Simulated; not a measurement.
`O=C([SiH3])BO` + `CC(F)Cl` → `OBC(F)Cl` + `CC(=O)[SiH3]`  (formal exchange of groups at a B–C bond)

Calculated with an electronic-structure code (gas phase, PBE0-D4/def2-TZVP geometries, no zero-point term in ΔE). CCSD(T)/CBS adds triple-zeta CCSD(T) − MP2 to the extrapolated MP2 energy (def2 sets, frozen cores). DFT in def2-TZVPP. B3LYP here is the variant with VWN-RPA as its local correlation; programs differ in this. One conformer a species, not always the lowest.

Problem. Is it downhill or uphill in electronic energy at CCSD(T)/CBS, and by how much? (Best estimate.)

Solution. The program gave: Downhill: ΔE = -11.3 kJ/mol.

Problem. What do these levels give: r2SCAN-D4, B3LYP-D4, ωB97M-V, B2PLYP, PBE, r2SCAN, PBE0, B3LYP, HF/def2-TZVPP, MP2/def2-TZVPP, HF/def2-QZVPP, CCSD/CBS(def2)? (Best estimate.)

Solution. Computed: r2SCAN-D4 -17.8, B3LYP-D4 -17.0, ωB97M-V -13.6, B2PLYP -14.2, PBE -16.7, r2SCAN -17.6, PBE0 -15.8, B3LYP -16.0, HF/def2-TZVPP -14.7, MP2/def2-TZVPP -12.0, HF/def2-QZVPP -14.9, CCSD/CBS(def2) -11.9 kJ/mol.

Largest T1 diagnostic among the species: 0.016.

Wall-clock times of runs on species here: PBE0-D4/def2-TZVP vibrational analysis (3 runs), 74 s to 2.3 min each. They ran on 2 threads of Arm Neoverse V1 or Intel Xeon 6975P-C (where recorded). Some shared hosts; development build.
